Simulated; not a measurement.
Values are calculated unless marked as measured or tabulated.
Correlation energies from several functionals, in hartree. Species: Yb+ [Xe] 4f14 6s1; Tl3+ [Xe] 4f14 5d10; Cn [Rn] 5f14 6d10 7s2. Level of theory: non-relativistic Kohn-Sham, exchange-only PBE, spin-polarised, spherical densities, point nucleus (a radial shooting solver on a logarithmic mesh with Libxc functionals). Every spin shell is full or empty, so the densities are truly spherical. Functionals are evaluated on that one density, not self-consistently.

| functional | Yb+ | Tl3+ | Cn |
|---|---|---|---|
| PW92 | -7.0688 | -8.3055 | -12.201 |
| VWN5 | -7.0986 | -8.3395 | -12.248 |
| Wigner | -3.7059 | -4.2505 | -6.0855 |
| PBEsol | -4.6053 | -5.4679 | -8.2388 |
| P86 | -4.6191 | -5.4862 | -8.2911 |
| AM05 | -6.6409 | -7.8334 | -11.578 |
| TPSS | -4.1001 | -4.8893 | -7.4120 |
| revTPSS | -4.1369 | -4.9270 | -7.4641 |
| r2SCAN | -4.1849 | -4.9162 | -7.4727 |
| Tao-Mo | -4.0044 | -4.7842 | -7.2883 |

Timing: 3 timed runs behind this needed 0.29 to 0.39 s of wall time each, on one thread (processor not recorded).
